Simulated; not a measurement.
H, configuration 1s1. All-electron calculation, scalar-relativistic Kohn-Sham, PBEsol, spin-polarised, spherical densities, point nucleus; open shells are filled with parallel spins first. Program: a radial shooting solver on a logarithmic mesh with Libxc functionals.

Normalised radial functions P(r) = r R(r), r in bohr:

```
   r/bohr * 1s up (the largest magnitude, 0.721, reaches the edge; | marks zero)
  0.06808 |         *
  0.08585 |           *
   0.1074 |              *
   0.1355 |                 *
   0.1708 |                     *
   0.2137 |                         *
   0.2695 |                              *
   0.3372 |                                   *
   0.4252 |                                         *
   0.5363 |                                              *
   0.6709 |                                                  *
   0.8461 |                                                     *
    1.067 |                                                      *
    1.335 |                                                    *
    1.684 |                                              *
    2.106 |                                      *
    2.656 |                            *
     3.35 |                  *
    4.191 |          *
    5.285 |    *
```

1s up: eigenvalue -7.391 eV, 0 radial nodes, <r> = 1.56 bohr, 90 % of the charge inside 2.80 bohr.

Cost: the run behind this needed 0.05 s of wall time on one thread (processor not recorded).
